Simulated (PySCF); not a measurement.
Trend along the sixth-period p block: MGe molecules

HF with double-zeta basis sets in PySCF, for the lowest determinant that a PBE0 search found; no spin–orbit coupling. De refers to high-spin ground-configuration atoms. A positive dipole means M(−)Ge(+).

| M | basis | reference | state (unpaired electrons) | Re (Å) | ωe (cm⁻¹) | De (eV) | μ (D) |
| --- | --- | --- | --- | --- | --- | --- | --- |
| Tl | def2-SVP | UHF | quartet (σ ↑, π ↑↑) | 2.818 | 144 | 1.30 | -3.67 |
| Pb | def2-SVP | UHF | triplet (π ↑↑) | 2.611 | 234 | 0.77 | -1.49 |
| At | def2-SVP | UHF | doublet (π ↑) | 2.666 | 207 | 1.55 | 1.88 |

The shortest bond is that of GePb (2.611 Å), the longest that of TlGe (2.818 Å). GeAt is bound most strongly (1.55 eV) and GePb least (0.77 eV).

The state changes along the series, so neighbouring rows are not always alike in their bonding.

These are scalar-relativistic numbers at best; spin–orbit coupling would shift them, the dissociation energy most. Hartree–Fock leaves out correlation, which carries a large part of most bond energies and some tenths to 1 eV of ionisation energies. States were picked by a PBE0 search and need not be the measured ground states.
